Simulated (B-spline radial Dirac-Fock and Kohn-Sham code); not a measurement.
## Relativistic shifts of the levels of Bk⁵⁹⁺

System: berkelium as Bk⁵⁹⁺, [Kr] 4d2.

Both columns are ΔSCF binding energies of the configuration average from a B-spline atomic structure program: non-relativistic Hartree-Fock with a point nucleus, and Dirac-Fock with a finite nucleus and the Coulomb interaction alone, averaged over the two j levels with weights 2j+1.

```tsv
shell	Hartree-Fock (eV)	Dirac-Fock (eV)	shift (eV)	shift (%)
1s	116164.7	135892.3	+19727.52	+16.98
2s	23287.2	28830.4	+5543.16	+23.80
2p	22655.6	24606.5	+1950.92	+8.61
3s	8365.6	9882.4	+1516.73	+18.13
3p	8065.9	8677.6	+611.68	+7.58
3d	7520.3	7530.7	+10.32	+0.14
4s	4104.0	4643.4	+539.42	+13.14
4p	3954.6	4185.6	+230.97	+5.84
4d	3721.5	3749.3	+27.83	+0.75
```

Relativity binds 1s, 2s, 2p, 3s, 3p, 3d, 4s, 4p, 4d more strongly, among those listed most of all 2s in relative terms.

Values without a named source are computed, but for edge energies of neutral atoms, which are taken from tables.
